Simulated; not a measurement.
`[F][Zn][BH][SiH3]` + H₂ → `[BH2][Zn][F]` + SiH₄ at 600 K and 1 bar (hydrogenolysis of a B–Si bond).

Gas-phase electronic energies from the program, PBE0-D4/def2-TZVP geometries. CBS: MP2 limit from def2 TZ/QZ plus the TZ coupled-cluster correction, frozen cores. This one scheme is used for every species. Scalar relativity is left out up to krypton. Each species was taken in one conformer, which may not be the lowest.

```csv
species,CCSD(T)/CBS energy (Eh),H − E (kJ/mol),S (J/(mol·K))
`[F][Zn][BH][SiH3]`,-2194.43736,157.6,438.7
H₂,-1.17544,43.9,150.8
`[BH2][Zn][F]`,-1904.16040,93.4,334.4
SiH₄,-291.46306,108.7,242.3
```

H − E and S are ideal-gas, rigid-rotor, harmonic terms from PBE0-D4/def2-TZVP, for one conformer and one mirror image of each species. The MP2-based limit puts H₂ 0.8 mEh under its directly extrapolated value; such offsets cancel only in part. 1 Eh = 2625.50 kJ/mol, R = 8.31446 J/(mol·K).

By hand: ΔE, ΔH, ΔS and ΔG.

ΔE = (-1904.16040) + (-291.46306) − (-2194.43736) − (-1.17544) = -0.01066 Eh = -28.0 kJ/mol. Δ(H − E) = 93.4 + 108.7 − 157.6 − 43.9 = 0.6, so ΔH = -27.4 kJ/mol. ΔS = 334.4 + 242.3 − 438.7 − 150.8 = -12.8 J/(mol·K). ΔG = -27.4 − 600 × (-12.8)/1000 = -19.7 kJ/mol.

By hand: the equilibrium constant, and the temperature at which ΔG would vanish if ΔH and ΔS stayed fixed.

log₁₀ K = −ΔG/(RT ln 10) = 1.7. ΔG = 0 at ΔH/ΔS = 2141 K, though so small a ΔS makes that figure unsure.

The number of gas molecules stays the same, so ΔS is small and ΔH decides. A doubt of 5 kJ/mol in ΔE shifts log₁₀ K by 0.4 here. Other conformers and mirror images would add mixing entropy, several J/(mol·K) or more a flexible species. These are equilibria of isolated gas molecules and say nothing of rates. Largest T1 diagnostic: 0.016 (customary marks: 0.02 for closed shells, 0.045 for open ones).

Wall-clock times of runs on species here (2 to 8 atoms): PBE0-D4/def2-TZVP relaxation (4 runs), 0.15 to 39 s each; PBE0-D4/def2-TZVP vibrational analysis (4 runs), 0.15 s to 2.4 min each. They ran on 2 to 4 threads of Arm Neoverse N1 or Arm Neoverse V2 (where recorded). Some hosts were shared, and the program was a development build.
